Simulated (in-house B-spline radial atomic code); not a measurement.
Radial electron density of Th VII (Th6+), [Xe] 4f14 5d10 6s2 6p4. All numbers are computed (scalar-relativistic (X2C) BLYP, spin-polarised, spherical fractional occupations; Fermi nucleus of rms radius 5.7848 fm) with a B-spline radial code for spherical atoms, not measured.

One-electron X2C: radii and densities carry no picture-change correction, so inner-shell <1/r> comes out high (for 1s by about 2 % at Z = 33, 5 % at 54, 10 % at 75, 30 % at 118) and <r> low.

Columns: r (bohr), 4πr²n(r) (electrons per bohr), bar.

```
0.000222     5.55 #
0.000276    7.329 ##
0.000343    9.604 ##
0.000426     12.5 ###
 0.00053    16.21 ####
0.000659    20.89 #####
0.000818     26.7 #######
 0.00102    34.05 #########
 0.00126    42.61 ###########
 0.00157    53.25 #############
 0.00195    65.46 ################
 0.00243    79.42 ####################
 0.00301    93.98 ########################
 0.00375      109 ###########################
 0.00465    122.2 ###############################
 0.00578    132.3 #################################
 0.00719    137.3 ##################################
 0.00893    135.8 ##################################
  0.0111    128.5 ################################
  0.0138    118.8 ##############################
  0.0171      113 ############################
  0.0213    117.7 ##############################
  0.0265    135.7 ##################################
  0.0329    159.9 ########################################
  0.0409    175.2 ############################################
  0.0508      169 ##########################################
  0.0631    147.9 #####################################
  0.0785    137.6 ###################################
  0.0975    152.7 ######################################
   0.121    167.9 ##########################################
   0.151    147.5 #####################################
   0.187      110 ############################
   0.233    102.8 ##########################
   0.289    118.4 ##############################
   0.359    106.4 ###########################
   0.446    67.68 #################
   0.554    42.62 ###########
   0.689    36.07 #########
   0.856    28.32 #######
    1.06    17.52 ####
    1.32    10.34 ###
    1.64    6.493 ##
    2.04     3.23 #
    2.54   0.9892 
    3.15   0.1696 
    3.92  0.01327 
    4.87 0.0004072 
    6.05  4.4e-06
```

On this grid the curve has 4 maxima, near 0.00719, 0.0409, 0.121, 0.289 bohr.

The 6p down radial function P(r) = rR(r), positive near the nucleus:

```
r (bohr)         P
0.000426  0.001034
0.000659  0.001852
 0.00102  0.003368
 0.00157  0.006175
 0.00243   0.01153
 0.00375   0.02145
 0.00578   0.03932
 0.00893   0.06975
  0.0138     0.115
  0.0213    0.1649
  0.0329    0.1788
  0.0508   0.08314
  0.0785   -0.1349
   0.121   -0.2377
   0.187   0.07532
   0.289    0.3395
   0.446   -0.1703
   0.689    -0.479
    1.06    0.3532
    1.64    0.9232
    2.54    0.4567
    3.92   0.05863
    6.05   0.00115
```

The run behind this took 0.3 s on one thread (processor not recorded).
